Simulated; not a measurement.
Trial structure: Silanone (intended: SMILES O=[SiH2]), positions of Si1 and O2 exchanged.

```xyz
4

Si    -0.2641     1.5212     0.0090
O     -0.0089     0.0385    -0.0008
H     -1.0415    -0.9893    -0.0244
H      1.3145    -0.5704     0.0163
```
Charge 0, spin multiplicity 1.

Method: frozen-core CCSD(T)/def2-TZVP, restricted as run.

Convergence was not reached. Cause: geometry relaxation stalled after 55 steps at max|allowed force component| = 1.06e3 eV/Å: a line search along the steepest descent rejected every trial down to a displacement of 1.8e-5 Å, where the energy changed by +3.03e1 eV against the -3.21e-2 eV the forces predict. By then both H atoms had pulled away from the SiO unit, a bond-breaking region where restricted CCSD(T) is unreliable: the energy jumped between about -365.09 and -366.20 Eh at almost the same geometry, so this force and energy change are not physical.

It made 55 energy evaluations.
